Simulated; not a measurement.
Consider the silylene formation by 1,1-elimination: `[SiH3]C1O[SiH2]O1` → `C1O[SiH2]O1` + `[SiH2]`.

Computed with an electronic-structure code on PBE0-D4/def2-TZVP structures; ΔE is electronic, products minus reactants. CBS: MP2 limit from def2 TZ/QZ plus the TZ coupled-cluster correction, frozen cores. This one scheme is used for every species. Functionals use def2-TZVPP. B3LYP here is the variant with VWN-RPA as its local correlation; programs differ in this.

`[SiH3]C1O[SiH2]O1`:

```xyz
11

Si    0.578   -1.659    0.258
C     0.547    0.119   -0.429
O     0.506    1.096    0.635
Si   -0.958    1.607    0.027
O    -0.701    0.406   -1.097
H     1.834   -1.868    1.024
H     0.515   -2.623   -0.870
H    -0.602   -1.819    1.144
H     1.384    0.346   -1.102
H    -0.978    2.990   -0.510
H    -2.124    1.404    0.920
```

`C1O[SiH2]O1`:

Z-matrix (Å, degrees):
```
C
Si 1 2.153
O 1 1.430 2 50.6
O 1 1.430 2 50.6 3 180.0
H 1 1.095 2 124.4 3 90.0
H 1 1.095 2 124.4 3 -90.0
H 2 1.483 1 125.2 3 90.0
H 2 1.483 1 125.2 3 -90.0
```

`[SiH2]`:

Z-matrix (Å, degrees):
```
Si
H 1 1.525
H 1 1.525 2 91.2
```

| level | ΔE (kJ/mol) | difference from CCSD(T)/CBS |
| --- | --- | --- |
| PBE0-D4 | 222.5 | 10.2 |
| B3LYP-D4 | 210.6 | -1.7 |
| ωB97M-V | 208.5 | -3.8 |
| PBE | 209.4 | -2.9 |
| r2SCAN | 229.6 | 17.3 |
| B3LYP | 195.4 | -16.9 |
| HF/def2-TZVPP | 185.1 | -27.2 |
| MP2/def2-TZVPP | 222.9 | 10.6 |
| SCS-MP2/def2-TZVPP | 211.3 | -1.0 |
| CCSD(T)/def2-TZVPP | 204.8 | -7.5 |
| HF/def2-QZVPP | 185.7 | -26.6 |
| MP2/def2-QZVPP | 227.5 | 15.2 |
| SCS-MP2/def2-QZVPP | 216.0 | 3.7 |
| HF/CBS(def2) | 185.8 | -26.5 |
| MP2/CBS(def2) | 230.4 | 18.1 |
| CCSD/CBS(def2) | 206.3 | -6.0 |
| CCSD(T)/CBS | 212.3 | 0 |

Largest T1 diagnostic among the species: 0.014.

The D4 term adds +15.2 kJ/mol with B3LYP and +8.3 kJ/mol with PBE0; it sums over pairs of atoms, weighted by their polarisabilities, and B3LYP, whose exchange is more repulsive, gets the larger term. From PBE to PBE0 (25 % exact exchange), in def2-TZVPP and without D4, ΔE moves by +4.8 kJ/mol. In def2-TZVPP, CCSD(T) changes the Hartree–Fock value by +19.7 kJ/mol (the triples alone add +6.0 kJ/mol) and MP2 changes it by +37.9 kJ/mol.

CCSD(T)/CBS has its own doubt, a few kJ/mol and more with outer-core shells, so smaller differences from it don't rank the levels.

Wall-clock times of runs on species here (3 to 11 atoms): CCSD(T)/def2-QZVPP single point, 2.1 s on 2 threads; B3LYP-D4/def2-TZVPP single point (3 runs), 0.3 to 4.1 s each on 2 to 4 threads; B97M-V/def2-TZVPP single point (2 runs), 0.65 to 8.5 s each on 2 threads; PBE0-D4/def2-TZVP relaxation (3 runs), 1.3 to 22 s each on 2 to 4 threads; MP2/def2-QZVPP single point (2 runs), 13 to 19 s each on 2 to 4 threads; PBE0-D4/def2-TZVP vibrational analysis (2 runs), 0.9 to 49 s each on 2 threads. The processor was Arm Neoverse V2 (where recorded). Some hosts were shared with other jobs. The program was a development build.
